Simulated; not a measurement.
A geometry optimisation was started from the structure below. TiF4 (intended: bonds Ti1–F2, Ti1–F3, Ti1–F4, Ti1–F5), every atom displaced at random, sigma 0.30 A.

```xyz
5

Ti     0.1872    -0.0942    -0.3286
F      1.0016     1.0281    -1.0455
F      0.9212    -1.5924     0.8924
F     -1.2564    -0.7085    -0.8195
F     -0.8536     1.3670     1.3012
```
Charge 0, spin multiplicity 3.

### Question
What does the optimisation end at, by B3LYP (VWN5)/def2-TZVP, unrestricted?

### Answer
After 10 energy evaluations the energy has fallen by 62.3 kcal/mol and the intended bonds are there. The end point (C2v): minimum.

Final geometry:
```xyz
5

Ti    -0.0327     0.0283    -0.3351
F      1.1511     0.9958    -1.2402
F      0.6893    -0.9133     1.2382
F     -1.3823    -0.7969    -1.1438
F     -0.4255     0.6861     1.4809
```

At the end point <S²> = 2.01. The multiplicity was held at 3, which for TiF4 is an excited state: the ground state of this d0 molecule is the tetrahedral closed-shell singlet, not computed here. The C2v shape is that of the triplet. Bonds are judged by distance (1.2 times the sum of covalent radii, 1.32 for bridging hydrogen, 1.5 where pieces are held stiffly; atoms across a flat four-ring of two O, N, S or halogen bridges, and doubly bridged s-block atoms, are not joined).
